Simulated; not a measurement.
Geometry optimisation, DFT PBEsol, scalar-relativistic, plane waves, PAW.

input.yaml

```yaml
crystal:
  lattice:
    - [6.64, 0.0, 0.0]
    - [-3.32, 5.750409, 0.0]
    - [0.0, 0.0, 15.15]
  atoms:
    - { symbol: Mo, position: [0.0, 0.0, 0.169967] }
    - { symbol: Se, position: [0.3333333, 0.1666667, 0.2739274] }
    - { symbol: Se, position: [0.3333333, 0.1666667, 0.0660066] }
    - { symbol: Mo, position: [0.0, 0.5, 0.169967] }
    - { symbol: Se, position: [0.3333333, 0.6666667, 0.2739274] }
    - { symbol: Se, position: [0.3333333, 0.6666667, 0.0660066] }
    - { symbol: Mo, position: [0.5, 0.0, 0.169967] }
    - { symbol: Se, position: [0.8333333, 0.1666667, 0.2739274] }
    - { symbol: Se, position: [0.8333333, 0.1666667, 0.0660066] }
    - { symbol: Mo, position: [0.5, 0.5, 0.169967] }
    - { symbol: Se, position: [0.8333333, 0.6666667, 0.2739274] }
    - { symbol: Se, position: [0.8333333, 0.6666667, 0.0660066] }
    - { symbol: Ge, position: [0.1474391, 0.328856, 0.3841584] }
    - { symbol: H, position: [-0.0634213, 0.1655376, 0.4471287] }
    - { symbol: H, position: [0.3582996, 0.4921744, 0.4471287] }
basis:
  ecutwfc: 420.0
kpoints:
  mp_grid: { grid: [2, 2, 1] }
hamiltonian:
  xc: pbesol
  pseudopotentials: { kind: paw, paw: { folder: soft_1 } }
scf:
  occupations: { method: fermi_dirac, width: 0.02 }
  lower_state_search: "off"
relax:
  f_tol: 0.03
  max_steps: 60
  adjacent_minimum: "off"
```

Run as:

```bash
$ dft run input.yaml --threads 2 --pin off --max-ram 5120MiB --backend cpu --events-out ev --progress --plain --runs-dir out
```

Task: Where does it end, and by what steps?

Result: It converged. Limits of this set-up: coarse k mesh, slab without dipole correction, no dispersion correction for a molecule that may bind weakly, PAW files made for another functional. After 17 steps the energy has fallen by 1.976 eV; H14 moved furthest, 2.53 Å. Parted: Se5–Ge13 (2.56 → 3.90 Å), Se8–Ge13 (2.46 → 3.90 Å).

| step | energy less start (eV) | largest force component (eV/Å) | accepted |
| --- | --- | --- | --- |
| 0 | 0.0000 | 2.290 | yes |
| 1 | -0.8607 | 0.809 | yes |
| 2 | -1.1292 | 0.385 | yes |
| 3 | -1.2801 | 0.279 | yes |
| 4 | -1.3890 | 0.318 | yes |
| 5 | -1.4900 | 0.347 | yes |
| 6 | -1.5840 | 0.332 | yes |
| 7 | -1.6764 | 0.279 | yes |
| 8 | -1.7534 | 0.245 | yes |
| 9 | -1.8248 | 0.168 | yes |
| 10 | -1.8804 | 0.130 | yes |
| 11 | -1.9206 | 0.090 | yes |
| 12 | -1.9440 | 0.074 | yes |
| 13 | -1.9558 | 0.168 | yes |
| 14 | -1.9702 | 0.121 | yes |
| 15 | -1.9741 | 0.058 | yes |
| 16 | -1.9756 | 0.041 | yes |
| 17 | -1.9759 | 0.020 | yes |

```xyz
15
Lattice="6.6400 0.0000 0.0000 -3.3200 5.7504 0.0000 0.0000 0.0000 15.1500" Properties=species:S:1:pos:R:3
Mo -0.444 0.227 2.538
Se 1.234 1.195 4.129
Se 1.237 1.192 0.908
Mo -2.082 3.109 2.548
Se -0.421 4.072 4.196
Se -0.429 4.063 0.887
Mo 2.919 0.222 2.529
Se 4.554 1.189 4.196
Se 4.559 1.201 0.888
Mo 1.232 3.131 2.537
Se 2.891 4.071 4.193
Se 2.902 4.066 0.893
Ge 0.963 1.349 6.617
H 1.268 -0.225 6.598
H 2.519 1.730 6.612
```

Whether the end is a true minimum wasn't checked by a vibrational analysis.

Time of the run: 100 s on 2 threads of Intel(R) Xeon(R) Platinum 8488C (Sapphire Rapids), with other jobs on the host, peak memory 1.2 GiB.
